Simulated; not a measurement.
A set of 12 reactions (atomization), with CCSD(T)/CBS values in kJ/mol:

| reaction | ΔE |
| --- | --- |
| `CC(C)[CH2][Ge]([Cl])([Cl])[Cl]` → 4 C• + 3 Cl• + Ge• + 9 H• | 6357.5 |
| `[CH3][GeH2][S]S` → C• + Ge• + 6 H• + 2 S• | 3103.2 |
| `C[CH](F)[GaH2]` → 2 C• + F• + Ga• + 6 H• | 3340.5 |
| `CCOC(C)F` → 4 C• + F• + 9 H• + O• | 5910.4 |
| `N#[C][SnH]([Cl])[Cl]` → C• + 2 Cl• + H• + N• + Sn• | 2068.7 |
| `C[Si@@H]1N[C@H]1F` → 2 C• + F• + 6 H• + N• + Si• | 4021.2 |
| `BCC(Cl)Cl` → B• + 2 C• + 2 Cl• + 5 H• | 3505.0 |
| `[CH3][InH][S][SiH3]` → C• + 7 H• + In• + S• + Si• | 3343.6 |
| `[BH2][GaH][CH2]CCl` → B• + 2 C• + Cl• + Ga• + 7 H• | 3941.2 |
| `CC#Cc1ccccc1` → 9 C• + 8 H• | 8161.4 |
| `O=C/C=C(\O)c1ccccc1` → 9 C• + 8 H• + 2 O• | 9150.2 |
| `C=[C](F)[GaH][AlH2]` → Al• + 2 C• + F• + Ga• + 5 H• | 3204.9 |

Program: an electronic-structure code. Geometries: PBE0-D4/def2-TZVP. ΔE: electronic, gas phase. CCSD(T)/CBS is the MP2 limit (def2-TZVPP, def2-QZVPP) plus CCSD(T) − MP2 in def2-TZVPP, frozen cores. This one scheme is used for every species, atoms too. For atomizations the MP2-based limit and the directly extrapolated one differ by several kJ/mol either way, and by 10 to 25 for some Ge, Se and Sn compounds, so smaller differences from it don't rank the levels. DFT in def2-TZVPP. B3LYP here is the variant with VWN-RPA as its local correlation; programs differ in this. HSE06 is defined as in plane-wave codes. No spin–orbit coupling; open shells (•) take unrestricted orbitals. Spin–orbit coupling would lower the free atoms: a little for Al, B, C, Cl, F, O, S, Si; clearly for Ga, Ge; strongly for In, Sn. def2 core potentials past Kr. For Ga, Ge, In, Sn outer-core shells are correlated without core-valence functions, so the limit isn't a true one: a few kJ/mol of doubt a bond, and 10 to 20 or more in all where bonds break to atoms. Scalar relativity is left out up to krypton. One conformer a species, not always the lowest. Close contacts that the SMILES don't draw, and that count in the energies: Cl···Ga 2.80 Å in `[BH2][GaH][CH2]CCl`.

(1) Give the mean, mean absolute and largest difference (level minus CCSD(T)/CBS, kJ/mol) for: BLYP-D4, BHLYP-D4, PBE, BLYP, PBE0, B3LYP, r2SCANh, HSE06, LC-ωPBE, CCSD(T)/def2-SVP, HF/def2-TZVPP, SCS-MP2/def2-TZVPP, CCSD/def2-TZVPP, MP2/def2-QZVPP. (Estimate.)

The largest T1 diagnostic in the set is 0.018, for Al• (customary mark 0.045).

CCSD(T)/CBS is a level of theory with its own doubt, and the functionals carry their triple-zeta basis error, so these figures describe this set and don't rank the functionals.

## Answers

(1) Computed: 
```json
{"level": "BLYP-D4", "mean": "-14.1", "mean absolute": "43.9", "largest": "103.8"}
{"level": "BHLYP-D4", "mean": "-138.1", "mean absolute": "138.1", "largest": "-304.3"}
{"level": "PBE", "mean": "90.0", "mean absolute": "98.5", "largest": "384.2"}
{"level": "BLYP", "mean": "-78.3", "mean absolute": "78.3", "largest": "-199.9"}
{"level": "PBE0", "mean": "11.8", "mean absolute": "42.3", "largest": "145.8"}
{"level": "B3LYP", "mean": "-53.9", "mean absolute": "53.9", "largest": "-129.1"}
{"level": "r2SCANh", "mean": "-9.5", "mean absolute": "22.5", "largest": "-55.4"}
{"level": "HSE06", "mean": "16.7", "mean absolute": "43.5", "largest": "158.3"}
{"level": "LC-ωPBE", "mean": "-6.2", "mean absolute": "26.5", "largest": "-59.9"}
{"level": "CCSD(T)/def2-SVP", "mean": "-228.3", "mean absolute": "228.3", "largest": "-332.0"}
{"level": "HF/def2-TZVPP", "mean": "-1257.3", "mean absolute": "1257.3", "largest": "-2548.6"}
{"level": "SCS-MP2/def2-TZVPP", "mean": "-65.2", "mean absolute": "65.2", "largest": "-90.7"}
{"level": "CCSD/def2-TZVPP", "mean": "-192.8", "mean absolute": "192.8", "largest": "-425.5"}
{"level": "MP2/def2-QZVPP", "mean": "44.4", "mean absolute": "55.6", "largest": "211.8"}
```

Wall-clock times of runs on species here (6 to 19 atoms): BLYP-D4/def2-TZVPP single point (12 runs), 1.1 to 13 s each on 2 to 5 threads, plus one NVIDIA H100 GPU for 3 of the runs; PBE0-D4/def2-TZVPP single point (12 runs), 1.4 to 14 s each on 2 to 5 threads, plus one NVIDIA H100 GPU for 3 of the runs; BHLYP-D4/def2-TZVPP single point (12 runs), 1.6 to 16 s each on 2 to 5 threads, plus one NVIDIA H100 GPU for 3 of the runs; MP2/def2-QZVPP single point (12 runs), 9 to 53 s each on 2 to 5 threads, plus one NVIDIA H100 GPU for 3 of the runs; PBE0-D4/def2-TZVP relaxation (12 runs), 18 s to 2.4 min each on 2 to 5 threads, plus one NVIDIA H100 GPU for 3 of the runs; PBE0-D4/def2-TZVP vibrational analysis (9 runs), 78 s to 5.6 min each on 4 threads. They ran on various AMD EPYC, Arm Neoverse and Intel Xeon processors. The hosts and some GPUs were shared, and the program was a development build.
